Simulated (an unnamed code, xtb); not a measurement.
One start relaxed at several levels (xtb for GFN2-xTB, else the unnamed code in def2-TZVP; correlated levels with the program's default frozen cores; the unnamed code runs restricted): Al2Cl2, start arrangement: linear.

```xyz
4

Al    -0.3739    -0.7926    -0.8343
Al     0.3739     0.7926     0.8343
Cl    -1.0630    -2.2534    -2.3719
Cl     1.0630     2.2534     2.3719
```
Charge 0, spin multiplicity 1.

MP2 started from a stationary point reached with PBE0-D3(BJ)/def2-TZVP. Bonds are judged by distance (1.2 times the sum of covalent radii, 1.32 for bridging hydrogen, 1.5 where pieces are held stiffly; atoms across a flat four-ring of two O, N, S or halogen bridges, and doubly bridged s-block atoms, are not joined).

| level | first stationary point | lowering from it (kcal/mol) | final structure | point group | Al–Cl bonds (Å) | lowest mode (cm⁻¹) | rough cost (core-s, shared machine) |
|---|---|---|---|---|---|---|---|
| GFN2-xTB | minimum | 0.0 | network as at the start; a linear chain Cl–Al–Al–Cl [Cl][Al][Al][Cl] | D∞h | 2.081 | 24 | - |
| PBE0-D3(BJ) | no bound minimum reached, the pieces drift apart (imaginary modes left, in cm⁻¹: 27i, 27i, 12i, 12i; the symmetry of the start may hold them in an orientation that does not bind) | 0.0 | separated AlCl + AlCl (closest contact Al···Al 4.6 Å) | D∞h | 2.146 | - | 80 |
| MP2 | no bound minimum reached, the pieces drift apart (imaginary modes left, in cm⁻¹: 15i, 15i; the symmetry of the start may hold them in an orientation that does not bind) | 0.0 | separated AlCl + AlCl (closest contact Al···Al 5.0 Å) | D∞h | 2.145 | - | 100 (from a pre-relaxed start) |

GFN2-xTB: Another start of this set ends 0.93 kcal/mol lower at this level (planar, 3 bonds (2 Al with 2 neighbours, 2 Cl with 1 neighbour); that end against this one: Al–Al 2.68 against 2.81 Å; sorted bond angles differing by up to 81°; Cs).
PBE0-D3(BJ): Another start of this set ends 11.5 kcal/mol lower at this level ([Al]1<-[Cl][Al]<-[Cl]1; D2h).
PBE0-D3(BJ), MP2: Distances between the pieces and their soft modes are only loosely converged.
MP2: Another start of this set ends 8.76 kcal/mol lower at this level ([Al]1<-[Cl][Al]<-[Cl]1; D2h).
